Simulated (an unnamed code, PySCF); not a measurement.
H3GaO2Se, singlet, at a GFN2-xTB geometry (such geometries of metal compounds can be far from the true shape), with bond 5-4 at 1.8 times its length. Base run: PySCF with CASSCF(2,2)/STO-3G.

PySCF was given this input:
```python
from pyscf import gto, scf, mcscf
import numpy

mol = gto.Mole()
mol.atom = '''
    Ga    0.30993095   -0.41313505    0.55241937
    O     1.81001882   -1.30946559    0.50506913
    H     2.42054750   -1.38633011   -0.22436879
    O    -0.58094586   -0.47736234    2.05184660
    H     0.04433434   -1.39316353    3.36934778
    Se   -0.58565416    0.83187557   -1.17015617
    H    -1.71518113    1.19051160   -0.35443944
'''
mol.basis = 'sto-3g'
mol.verbose = 3
mol.build()

mf = scf.RHF(mol)
mf.kernel()
mc = mcscf.CASSCF(mf, 2, 2)
mc.fix_spin_(ss=0.0)
mc.kernel()
occ = numpy.linalg.eigvalsh(mc.fcisolver.make_rdm1(mc.ci, mc.ncas, mc.nelecas))[::-1]
ss = mc.fcisolver.spin_square(mc.ci, mc.ncas, mc.nelecas)[0]
print('natural occupations', occ.round(4), ' <S^2>', round(ss, 4))
```

Programs used: unnamed code, PySCF; a row that names a program was run with it.

Variants of this job, named by their change:

```csv
change,ΔE vs base (mEh),natural occupations,<S^2> of the state
base,0.000,1.65 0.35,0.00
"active space = 4 electrons, 3 orbitals",-0.234,2.00 1.65 0.35,0.00
fix_spin_ = off,0.000,1.65 0.35,0.00
conv_tol = 1e-5,0.000,1.65 0.35,0.00
start = MP2 natural orbitals,0.000,1.65 0.35,0.00
correction = SC-NEVPT2,?,1.65 0.35,0.00
"code = unnamed; correction = SC-NEVPT2, all electrons",-132.5,-,-
state_average = 2 states,?,-,-
"active space = 6 electrons, 4 orbitals",-0.234,2.00 2.00 1.65 0.35,0.00
"active space = 8 electrons, 8 orbitals",?,?,0.00
solver = newton,0.000,1.65 0.35,0.00
```

Problem. Fill in the missing entries.

Solution. 
- correction = SC-NEVPT2, ΔE vs base (mEh): -133.8
- state_average = 2 states, ΔE vs base (mEh): 127.5
- active space = 8 electrons, 8 orbitals, ΔE vs base (mEh): -45.497
- active space = 8 electrons, 8 orbitals, natural occupations: 1.99 1.97 1.96 1.67 0.32 0.04 0.04 0.00

Active orbitals are taken around the Fermi level unless the row says otherwise; CASSCF can end in different local minima, and two programs can end on different orbitals. State-averaged rows give the lowest state.
